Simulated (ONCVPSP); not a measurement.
## Before and after: ONCV potential for Pu

```json
{
  "Element": "Pu",
  "Generator": "ONCVPSP 4.0.1",
  "Type": "optimised norm-conserving Vanderbilt (ONCV)",
  "Functional": "PBEsol",
  "Relativity": "fully relativistic",
  "Frozen core": "[Xe] 4f14 5d10",
  "Valence charge": "16",
  "Reference configuration": "5f6 6s2 6p6 7s1 (charge +1)",
  "Partial waves": "6s+7s: rc 2.65 bohr, ncon 4, nbas 8, qcut 5.4 1/bohr, 2 projectors; 6p: rc 2.55 bohr, ncon 4, nbas 7, qcut 5.7 1/bohr, 2 projectors, debl 1.2 Ha; d scattering state at 0.05 Ha: rc 2.25 bohr, ncon 5, nbas 9, qcut 4.1 1/bohr, 3 projectors, debl 3.8 Ha; 5f: rc 1.80 bohr, ncon 4, nbas 9, qcut 7.7 1/bohr, 1 projector",
  "Local potential": "polynomial inside 1.25 bohr (lpopt 5, dvloc0 -1 Ha)",
  "Core correction": "Teter function, fcfact 4, rcfact 1.2"
}
```

Open shells are filled in proportion to 2j + 1.

Change: core correction Teter function, fcfact 4, rcfact 1.72.

Cutoffs: the cutoffs (Ha) at which the residual kinetic energy of the hardest occupied pseudo-wave falls to 1 and 0.1 mHa per electron; they do not see the model core or the augmentation charge, which bear on the density cutoff. Errors are all-electron minus pseudo energies relative to the spin-unpolarised reference configuration.

Predict the effect on cutoff, ghosts and configuration errors.

The potential gets neither clearly harder nor softer (30 Ha and 96 Ha → 30 Ha and 96 Ha); both files keep a bound ghost (p, s); of the 4 tests that both files solve, the error grows in 2 and shrinks in 2 by more than 15 % and 0.3 meV (median size 27.0 → 10.6 meV). A model core, the more so a compact one, raises the density cutoff, which this test does not measure.

```tsv
quantity	base	changed
cutoff, loose	30 Ha	30 Ha
cutoff, tight	96 Ha	96 Ha
bound ghosts	s, p3/2	s, p3/2
GHOST(+) flags under 300 eV	p1/2 at 22.2 eV, d5/2 at 251.3 eV, d3/2 at 263.8 eV	p1/2 at 22.2 eV, d5/2 at 251.3 eV, d3/2 at 263.8 eV
error for 5f6 6s2 6p6 7s2, meV [ΔE -6.38 eV]	-2.0	-3.2
error for 5f6 6s2 6p6 7s0, meV [ΔE 11.66 eV]	+0.4	-4.8
error for 5f5 6s2 6p6 7s0, meV [ΔE 33.12 eV]	+52	+16
error for 5f5 6s2 6p6 6d1 7s1, meV [ΔE 2.23 eV]	+59	+44
s: phases at 2.70 bohr within 0.05 rad from the reference energy up to (Ha; the scan ends near 5)	2.9	2.9
p3/2: phases at 2.59 bohr within 0.05 rad from the reference energy up to (Ha; the scan ends near 5)	to the end of the scan	to the end of the scan
p1/2: phases at 2.59 bohr within 0.05 rad from the reference energy up to (Ha; the scan ends near 5)	n/a	n/a
d5/2: phases at 2.28 bohr within 0.05 rad from the reference energy up to (Ha; the scan ends near 5)	to the end of the scan	to the end of the scan
d3/2: phases at 2.28 bohr within 0.05 rad from the reference energy up to (Ha; the scan ends near 5)	to the end of the scan	to the end of the scan
f7/2: phases at 1.83 bohr within 0.05 rad from the reference energy up to (Ha; the scan ends near 5)	1.3	1.3
f5/2: phases at 1.83 bohr within 0.05 rad from the reference energy up to (Ha; the scan ends near 5)	1.2	1.2
rms error of d²Exc/dni dnj with the model core, mHa	4.61	2.07
```

 A true bound ghost makes a file unfit for plane-wave use even where its test errors are small: the radial tests pick states by their node count and pass the ghost by.

The phases are scanned on a grid, which can step over a narrow ghost, so a range of agreement may be shorter than given.

Time and hardware: two timed runs behind this took 17 s of wall time each, on one thread (processor not recorded).
